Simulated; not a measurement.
Ideal-gas functions of C$_{2}$H$_{4}$F$_{2}$Si, SMILES `C=C[SiH](F)F` at 400 K and 1 bar, from a frequency run at PBE0-D4/def2-TZVP.

Molar mass 94.14 g/mol, point group C1 (symmetry number 1), electronic degeneracy 1, moments of inertia 79.449, 163.939, 215.402 u Å². Harmonic wavenumbers (cm⁻¹, unscaled): 83, 164, 244, 323, 406, 546, 686, 826, 844, 903, 951, 1025, 1028, 1045, 1297, 1447, 1673, 2272, 3138, 3151, 3225.

Use S(trans) = R[1.5 ln M + 2.5 ln T − 1.1517]; rotational temperatures θ = 24.2544 K / I; S(rot) = R[ln(√π/σ · √(T³/θAθBθC)) + 1.5]; for each mode x = 1.438777 ν̃/T, S = R[x/(eˣ − 1) − ln(1 − e⁻ˣ)] and H = RT x/(eˣ − 1); 1 cm⁻¹ = 0.0119627 kJ/mol; R = 8.31446 J/(mol·K).

Problem. By hand: the entropy, in J/(mol·K).

Solution. Translation 171.6. Rotation: θ = 0.3053, 0.1479, 0.1126 K, giving 113.9. Vibration, mode by mode: 18.40, 12.82, 9.66, 7.52, 5.87, 3.92, 2.64, 1.77, 1.68, 1.42, 1.24, 1.00, 0.99, 0.94, 0.45, 0.28, 0.14, 0.02, 0.00, 0.00, 0.00, in all 70.8. Electronic 0.0. Sum 356.3 J/(mol·K).

Problem. By hand: H − E and G − E in kJ/mol, counted from the electronic energy.

Solution. Zero-point energy ½ × 25277 × 0.0119627 = 151.2; thermal vibration 15.5; translation, rotation and pV give 4 RT = 13.3. H − E = 180.0 kJ/mol, and G − E = 180.0 − 400 × 356.3/1000 = 37.5 kJ/mol.

Vibration gives 20 % of the entropy, 18.4 J/(mol·K) of it from the mode under 150 cm⁻¹: soft modes count most, and the harmonic formula is weakest for them. The sum counts one conformer and one mirror image; others add a mixing term.

Wall times of runs on this molecule (9 atoms): PBE0-D4/def2-TZVP relaxation, 66 s; PBE0-D4/def2-TZVP vibrational analysis, 3.5 min. They ran on 2 threads (processor not recorded). The program was a development build.
